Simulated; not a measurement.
The numbers below are computed, except where a source is named.
Neutral samarium, 62 electrons, occupied as [Xe] 4f6 6s2.

Code: a radial shooting solver on a logarithmic mesh with Libxc functionals. Model: scalar-relativistic Kohn-Sham, HCTH/407, spin-polarised, spherical densities, finite nucleus; open shells are filled with parallel spins first (spin-orbit coupling, left out, can overturn this in heavy ions); Fermi nuclear charge, rms radius 5.0819 fm.

Energy parts (eV):
| part | energy |
|---|---|
| total | -283897.88 |
| kinetic | 303388.07 |
| electron-nucleus | -691084.76 |
| Hartree | 110387.73 |
| exchange-correlation | -6588.91 |

Orbitals (lengths in bohr, moments of r in powers of bohr; <r^-3> diverges for s and p1/2):
[
 {"orbital": "1s up", "occ.": "1", "eigenvalue (eV)": "-46658.97", "<r>": "0.02275", "<r^2>": "0.0007054", "<r^-3>": "-"},
 {"orbital": "1s down", "occ.": "1", "eigenvalue (eV)": "-46658.96", "<r>": "0.02275", "<r^2>": "0.0007054", "<r^-3>": "-"},
 {"orbital": "2s up", "occ.": "1", "eigenvalue (eV)": "-7632.386", "<r>": "0.09702", "<r^2>": "0.01111", "<r^-3>": "-"},
 {"orbital": "2s down", "occ.": "1", "eigenvalue (eV)": "-7632.335", "<r>": "0.09702", "<r^2>": "0.01111", "<r^-3>": "-"},
 {"orbital": "2p up", "occ.": "3", "eigenvalue (eV)": "-6812.403", "<r>": "0.08546", "<r^2>": "0.008914", "<r^-3>": "10170"},
 {"orbital": "2p down", "occ.": "3", "eigenvalue (eV)": "-6812.368", "<r>": "0.08546", "<r^2>": "0.008913", "<r^-3>": "10170"},
 {"orbital": "3s up", "occ.": "1", "eigenvalue (eV)": "-1673.768", "<r>": "0.2550", "<r^2>": "0.07428", "<r^-3>": "-"},
 {"orbital": "3s down", "occ.": "1", "eigenvalue (eV)": "-1671.615", "<r>": "0.2547", "<r^2>": "0.07414", "<r^-3>": "-"},
 {"orbital": "3p up", "occ.": "3", "eigenvalue (eV)": "-1417.160", "<r>": "0.2533", "<r^2>": "0.07433", "<r^-3>": "2103"},
 {"orbital": "3p down", "occ.": "3", "eigenvalue (eV)": "-1415.013", "<r>": "0.2530", "<r^2>": "0.07416", "<r^-3>": "2108"},
 {"orbital": "3d up", "occ.": "5", "eigenvalue (eV)": "-1069.308", "<r>": "0.2308", "<r^2>": "0.06266", "<r^-3>": "286.1"},
 {"orbital": "3d down", "occ.": "5", "eigenvalue (eV)": "-1067.657", "<r>": "0.2305", "<r^2>": "0.06247", "<r^-3>": "286.8"},
 {"orbital": "4s up", "occ.": "1", "eigenvalue (eV)": "-334.4992", "<r>": "0.5791", "<r^2>": "0.3784", "<r^-3>": "-"},
 {"orbital": "4s down", "occ.": "1", "eigenvalue (eV)": "-329.2643", "<r>": "0.5788", "<r^2>": "0.3780", "<r^-3>": "-"},
 {"orbital": "4p up", "occ.": "3", "eigenvalue (eV)": "-250.0846", "<r>": "0.6129", "<r^2>": "0.4272", "<r^-3>": "463.8"},
 {"orbital": "4p down", "occ.": "3", "eigenvalue (eV)": "-244.8304", "<r>": "0.6126", "<r^2>": "0.4268", "<r^-3>": "463.5"},
 {"orbital": "4d up", "occ.": "5", "eigenvalue (eV)": "-131.5191", "<r>": "0.6696", "<r^2>": "0.5203", "<r^-3>": "52.32"},
 {"orbital": "4d down", "occ.": "5", "eigenvalue (eV)": "-126.1992", "<r>": "0.6698", "<r^2>": "0.5210", "<r^-3>": "52.24"},
 {"orbital": "4f up", "occ.": "6", "eigenvalue (eV)": "-4.6489", "<r>": "0.9706", "<r^2>": "1.279", "<r^-3>": "6.376"},
 {"orbital": "4f down", "occ.": "0", "eigenvalue (eV)": "-0.0101", "<r>": "1.179", "<r^2>": "2.533", "<r^-3>": "5.739"},
 {"orbital": "5s up", "occ.": "1", "eigenvalue (eV)": "-44.7834", "<r>": "1.398", "<r^2>": "2.198", "<r^-3>": "-"},
 {"orbital": "5s down", "occ.": "1", "eigenvalue (eV)": "-41.5610", "<r>": "1.426", "<r^2>": "2.291", "<r^-3>": "-"},
 {"orbital": "5p up", "occ.": "3", "eigenvalue (eV)": "-24.3924", "<r>": "1.637", "<r^2>": "3.049", "<r^-3>": "63.15"},
 {"orbital": "5p down", "occ.": "3", "eigenvalue (eV)": "-22.0611", "<r>": "1.686", "<r^2>": "3.238", "<r^-3>": "57.44"},
 {"orbital": "5d up", "occ.": "0", "eigenvalue (eV)": "-1.9676", "<r>": "3.213", "<r^2>": "13.16", "<r^-3>": "2.272"},
 {"orbital": "5d down", "occ.": "0", "eigenvalue (eV)": "-1.3959", "<r>": "3.705", "<r^2>": "17.71", "<r^-3>": "1.616"},
 {"orbital": "6s up", "occ.": "1", "eigenvalue (eV)": "-3.6386", "<r>": "4.365", "<r^2>": "21.83", "<r^-3>": "-"},
 {"orbital": "6s down", "occ.": "1", "eigenvalue (eV)": "-3.4261", "<r>": "4.504", "<r^2>": "23.19", "<r^-3>": "-"},
 {"orbital": "6p up", "occ.": "0", "eigenvalue (eV)": "-1.3722", "<r>": "6.242", "<r^2>": "44.19", "<r^-3>": "2.723"},
 {"orbital": "6p down", "occ.": "0", "eigenvalue (eV)": "-1.2805", "<r>": "6.403", "<r^2>": "46.78", "<r^-3>": "2.583"}
]

The highest occupied level is 6s down at -3.426 eV. Spin moment in Bohr magnetons: 6. The electron density at the nucleus is 5.561e+05 e/bohr^3 (large components only). The density falls to 0.001 e/bohr^3 at r = 5.26 bohr. The spin density at the nucleus is 4.72 e/bohr^3 (1s 0.02, 2s -0.76, 3s -13.60, 4s 1.40, 5s 15.74, 6s 1.92). For comparison, the ionisation energy in NIST's Atomic Spectra Database is 5.644 eV (measured). In exact Kohn-Sham theory the highest level is minus the ionisation energy, but local and semilocal functionals leave it too shallow, through self-interaction and a potential that decays too fast; potentials with the right tail come closer.

The calculation behind this took 0.46 s of wall time on one thread (processor not recorded).
